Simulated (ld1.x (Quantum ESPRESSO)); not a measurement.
PBEsol RRKJ dataset for tantalum, scalar-relativistic all-electron reference.

The input file (ld1.x (Quantum ESPRESSO) 7.5):

```
&input
   title='Ta', zed=73., rel=1, dft='PBESOL', iswitch=3,
   config='[Xe] 4f14 5d2 6s0 6p0',
   nld=3, rlderiv=2.70, eminld=-7.0, emaxld=5.0, deld=0.02
 /
 &inputp
   pseudotype=2, tm=.false., lloc=2,
   nlcc=.true., new_core_ps=.true., rcore=1.40,
   file_pseudopw='Ta.UPF', file_wfcaegen='ae.wfc', file_wfcncgen='nc.wfc', file_beta='beta', file_chi='chi'
 /
3
6S  1  0   0.00   0.00  2.50  2.50  0.0
5P  2  1   6.00   0.00  1.40  1.40  0.0
5D  3  2   2.00   0.00  2.30  2.30  0.0
 &test
   configts(1)='5p6 5d2 6s0 6p0'
 /
```

Command:

```bash
ld1.x < Ta.in > Ta.out
```

Output (shortened: banner, matrices, multipoles, cross overlaps and the repeated all-electron block are left out):

```
[... start of the log left out ...]
     s(2P/2P) =  1.000000  <r> =   0.0706  <r2> =    0.0061  r(max) =   0.0549
     s(3S/3S) =  1.000000  <r> =   0.2049  <r2> =    0.0480  r(max) =   0.1891
     s(3P/3P) =  1.000000  <r> =   0.2049  <r2> =    0.0487  r(max) =   0.1868
     s(4S/4S) =  1.000000  <r> =   0.4589  <r2> =    0.2377  r(max) =   0.4315
     s(4P/4P) =  1.000000  <r> =   0.4878  <r2> =    0.2708  r(max) =   0.4480
     s(3D/3D) =  1.000000  <r> =   0.1857  <r2> =    0.0404  r(max) =   0.1510
     s(5S/5S) =  1.000000  <r> =   1.0960  <r2> =    1.3494  r(max) =   0.9847
     s(5P/5P) =  1.000000  <r> =   1.2776  <r2> =    1.8465  r(max) =   1.1158
     s(4D/4D) =  1.000000  <r> =   0.5232  <r2> =    0.3175  r(max) =   0.4593
     s(4F/4F) =  1.000000  <r> =   0.6373  <r2> =    0.5152  r(max) =   0.4424
     s(5D/5D) =  1.000000  <r> =   1.8353  <r2> =    3.8977  r(max) =   1.5061
     s(6S/6S) =  1.000000  <r> =   2.6820  <r2> =    8.0244  r(max) =   2.4523
     s(6P/6P) =  1.000000  <r> =   3.2484  <r2> =   11.7779  r(max) =   2.9581

     ------------------------ End of All-electron run ------------------------

     --------------------- Generating NC pseudopotential ---------------------

      Generating local pot.: lloc=2, matching radius rcloc =   2.3000

      Computing core charge for nlcc:

       r > 1.41 : true rho core
      Core charge pseudized with two Bessel functions
      Integrated core pseudo-charge :   9.53

      Wfc   6S  rcut= 2.483  Estimated cut-off energy=       20.08 Ry
     l=   0 Node at 0.91351138
      This function has    1 nodes for 0 < r <    2.483

 %%%%%%%%%%%%%%%%%%%%%%%%%%%%%%%%%%%%%%%%%%%%%%%%%%%%%%%%%%%%%%%%%%%%%%%%%%%%%%
     Error in routine compute_phi (1):
     phi has nodes before r_c
 %%%%%%%%%%%%%%%%%%%%%%%%%%%%%%%%%%%%%%%%%%%%%%%%%%%%%%%%%%%%%%%%%%%%%%%%%%%%%%

     stopping ...
```

The run stopped because the RRKJ expansion in Bessel functions gave a pseudo-wave with a node inside its radius.

The run took about 0.16 s on one core of a shared server CPU.
